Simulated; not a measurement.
Exchange energies: the exact (Fock) value of the Kohn-Sham orbitals and density-functional approximations, in hartree. Species: Hs+ [Rn] 5f14 6d5 7s2; Lu3+ [Xe] 4f14; S5+ [Ne] 3s1; Cl7+ [Ne]; Cr [Ar] 3d5 4s1. Method: non-relativistic Kohn-Sham, exchange-only PBE, spin-polarised, spherical densities, point nucleus; computed with a radial shooting solver on a logarithmic mesh with Libxc functionals. Every spin shell is full or empty, so the densities are truly spherical. Functionals are evaluated on that one density, not self-consistently.

functional,Hs+,Lu3+,S5+,Cl7+,Cr
exact,-561.048,-281.919,-23.1078,-24.4404,-47.5764
LDA,-542.41,-271.14,-21.184,-22.371,-44.526
B88,-561.27,-282.73,-23.097,-24.394,-47.748
PBE,-559.16,-281.54,-22.961,-24.239,-47.505
PBEsol,-552.09,-277.18,-22.263,-23.512,-46.297
revPBE,-559.53,-281.81,-23.073,-24.365,-47.640
PW86,-558.29,-281.58,-23.212,-24.494,-47.876
OPTX,-573.56,-287.47,-23.108,-24.429,-47.910
WC,-557.93,-280.66,-22.709,-23.980,-47.133
B86b,-560.85,-282.56,-23.111,-24.398,-47.771
EV93,-557.75,-281.21,-23.420,-24.727,-47.973
TPSS,-558.22,-281.40,-23.155,-24.463,-47.764
revTPSS,-556.07,-279.93,-23.002,-24.304,-47.413
SCAN,-560.84,-282.61,-23.170,-24.511,-47.827

Run times: 5 timed runs behind this took 0.14 to 0.51 s of wall time each (median 0.23 s), on one thread (processor not recorded).
